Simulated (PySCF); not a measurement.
C5H6BN, SMILES C#CC1=CCB1N. Atoms are numbered in the order given.

```xyz
13

C      0.3405    -2.9468     0.0000
C      0.0233    -1.7725     0.0000
C     -0.2904    -0.3921     0.0000
C     -1.4823     0.2723     0.0000
C     -1.0120     1.7230     0.0000
B      0.4346     1.0049     0.0000
N      1.7559     1.4273     0.0000
H      0.6082    -3.9860     0.0000
H     -2.5057    -0.1281     0.0000
H     -1.3026     2.3056     0.8927
H     -1.3026     2.3056    -0.8927
H      2.5363     0.7802     0.0000
H      2.0271     2.4034     0.0000
```

The structure is a stationary point at B3LYP-D3(BJ)/def2-SVP. This is a generated structure with no PubChem entry under its InChIKey; it may be hypothetical. One conformer was computed; it need not be the lowest.

The numbers are results of PySCF with PBE/def2-TZVP, not measurements.

ESP charges are fitted to the potential on shells at 1.4 to 2.0 van der Waals radii. Atomic charges (e):

| atom | meta-Löwdin | ESP fit | Mulliken |
|---|---|---|---|
| C1 | -0.23 | -0.51 | -0.17 |
| C2 | -0.02 | 0.14 | -0.02 |
| C3 | -0.12 | -0.27 | -0.16 |
| C4 | -0.04 | 0.06 | -0.04 |
| C5 | -0.34 | -0.55 | -0.31 |
| B6 | 0.15 | 0.66 | 0.16 |
| N7 | -0.42 | -1.10 | -0.40 |
| H8 | 0.17 | 0.31 | 0.15 |
| H9 | 0.12 | 0.10 | 0.10 |
| H10 | 0.11 | 0.14 | 0.10 |
| H11 | 0.11 | 0.14 | 0.10 |
| H12 | 0.25 | 0.44 | 0.24 |
| H13 | 0.25 | 0.43 | 0.23 |

Computed Mayer and Wiberg (Löwdin basis) orders of the bonds:
```json
[
 {"bond": "C1–C2", "Mayer": "2.63", "Wiberg": "2.86"},
 {"bond": "C2–C3", "Mayer": "1.33", "Wiberg": "1.34"},
 {"bond": "C3–C4", "Mayer": "1.62", "Wiberg": "1.67"},
 {"bond": "C4–C5", "Mayer": "1.00", "Wiberg": "1.16"},
 {"bond": "C3–B6", "Mayer": "1.03", "Wiberg": "1.06"},
 {"bond": "C5–B6", "Mayer": "0.96", "Wiberg": "1.11"},
 {"bond": "B6–N7", "Mayer": "1.45", "Wiberg": "1.89"},
 {"bond": "C1–H8", "Mayer": "1.00", "Wiberg": "0.92"},
 {"bond": "C4–H9", "Mayer": "0.94", "Wiberg": "0.86"},
 {"bond": "C5–H10", "Mayer": "0.92", "Wiberg": "0.84"},
 {"bond": "C5–H11", "Mayer": "0.92", "Wiberg": "0.84"},
 {"bond": "N7–H12", "Mayer": "0.90", "Wiberg": "0.89"},
 {"bond": "N7–H13", "Mayer": "0.91", "Wiberg": "0.89"}
]
```
